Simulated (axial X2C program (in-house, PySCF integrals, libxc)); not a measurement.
## Which molecule gave these maps?

PBE0 fields computed with an in-house all-electron X2C program for linear molecules (integrals from PySCF), non-relativistic (speed of light × 100, a model and not the real molecule), near the equilibrium distance, one atom at z = 0.

The maps cover the half plane through the axis: z from -2.4 to 4.2 Å along the bond, ρ from 0.15 to 2.25 Å away from it.

log10 of the density in e/bohr³:

```
 ρ\z  -2.4  -1.8  -1.2  -0.6   0.0   0.6   1.2   1.8   2.4   3.0   3.6   4.2
0.15  -4.1  -2.9  -1.5   0.0   2.2   0.0  -0.8   0.3  -0.2  -1.7  -3.1  -4.4
0.45  -4.0  -2.8  -1.5  -0.3   0.6  -0.3  -1.0  -0.2  -0.6  -1.9  -3.2  -4.5
0.75  -3.9  -2.8  -1.7  -0.7  -0.3  -0.7  -1.4  -0.9  -1.2  -2.2  -3.4  -4.7
1.05  -3.9  -2.9  -2.0  -1.2  -1.0  -1.3  -1.8  -1.6  -1.8  -2.6  -3.7  -5.0
1.35  -3.9  -3.1  -2.3  -1.8  -1.6  -1.8  -2.2  -2.3  -2.4  -3.1  -4.0  -5.3
1.65  -4.1  -3.4  -2.7  -2.3  -2.2  -2.4  -2.7  -2.8  -3.0  -3.6  -4.5  -5.7
1.95  -4.3  -3.6  -3.1  -2.8  -2.8  -2.9  -3.2  -3.4  -3.6  -4.1  -5.0  -6.2
2.25  -4.5  -3.9  -3.5  -3.3  -3.3  -3.4  -3.6  -3.9  -4.2  -4.7  -5.6  -6.5
```

Electron localisation function (collinear form, no current term, damped to 0 at low density):

```
 ρ\z  -2.4  -1.8  -1.2  -0.6   0.0   0.6   1.2   1.8   2.4   3.0   3.6   4.2
0.15  0.00  0.00  0.11  0.41  0.71  0.37  0.44  0.20  0.84  0.43  0.03  0.00
0.45  0.00  0.01  0.20  0.59  0.48  0.57  0.29  0.85  0.84  0.37  0.02  0.00
0.75  0.00  0.03  0.34  0.70  0.56  0.66  0.17  0.76  0.72  0.26  0.01  0.00
1.05  0.00  0.06  0.39  0.55  0.50  0.46  0.11  0.48  0.50  0.13  0.01  0.00
1.35  0.00  0.07  0.33  0.35  0.23  0.22  0.08  0.17  0.23  0.05  0.00  0.00
1.65  0.00  0.04  0.19  0.20  0.11  0.10  0.04  0.04  0.06  0.01  0.00  0.00
1.95  0.00  0.02  0.08  0.08  0.04  0.04  0.02  0.01  0.01  0.00  0.00  0.00
2.25  0.00  0.01  0.02  0.02  0.01  0.01  0.01  0.00  0.00  0.00  0.00  0.00
```

Axial spin density in 10⁻³ e/bohr³:

```
 ρ\z  -2.4  -1.8  -1.2  -0.6   0.0   0.6  1.2   1.8    2.4   3.0  3.6  4.2
0.15   0.0   0.3   3.6  12.3  71.1  12.4  2.0   3.2  -12.8  -0.8  0.0  0.0
0.45   0.1   0.8  10.8  79.3  -7.7  82.5  4.2  15.4    2.6  -0.3  0.0  0.0
0.75   0.1   1.1  12.6  72.5  81.5  68.7  4.9   1.6    1.2  -0.1  0.0  0.0
1.05   0.1   1.0   8.7  33.8  43.4  29.1  3.5  -0.2    0.2   0.0  0.0  0.0
1.35   0.1   0.7   4.3  13.0  15.4  10.3  1.8  -0.1    0.0   0.0  0.0  0.0
1.65   0.1   0.4   1.8   4.5   5.2   3.4  0.7   0.0    0.0   0.0  0.0  0.0
1.95   0.1   0.2   0.7   1.4   1.6   1.0  0.3   0.0    0.0   0.0  0.0  0.0
2.25   0.0   0.1   0.3   0.5   0.5   0.3  0.1   0.0    0.0   0.0  0.0  0.0
```

**Question.** Which molecule is it?
A. AlZr⁻
B. RbPd
C. SgF⁺
D. MgTe

**Answer.** C. SgF⁺, with Sg at z = 0 and F at z = 1.968 Å, state M_S = 2, Λ = 0 (beyond evenly filled blocks: π+α, π-α, δ+α, δ-α), basis Sg dyall-v2z [11s10p9d6f], F dyall-v2z [5s4p1d] (cores contracted in-house). Occupations by symmetry block were frozen at the best pattern of an incomplete PBE0 search.

The calculation behind this (2 atoms in its input) needed 7.1 s of wall time on one thread of Arm Neoverse N1. The host was shared, so the time is rough.
